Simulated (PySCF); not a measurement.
CHCl, SMILES [CH]Cl (connectivity only; charge and spin as stated), neutral, multiplicity 1. Heavy atoms are numbered as in [CH:1][Cl:2]. Hydrogens are named by the atom that carries them.

Geometry: PBE0-D3(BJ)/def2-TZVPD. The isomer is the one that the SMILES or the coordinates give; other isomers of the formula were not compared.

Computed with PBE/def2-TZVPD (PySCF).

Mulliken values depend strongly on the basis, most of all with diffuse functions as here. ESP charges are fitted to the potential on shells at 1.4 to 2.0 van der Waals radii. Atomic charges (e), one atom of each kind:

```csv
atom,ESP fit,Mulliken,meta-Löwdin,IAO
C1 (CH),-0.37,-0.11,-0.28,-0.34
Cl2,0.13,0.00,0.15,0.18
H on C1,0.24,0.11,0.12,0.15
```
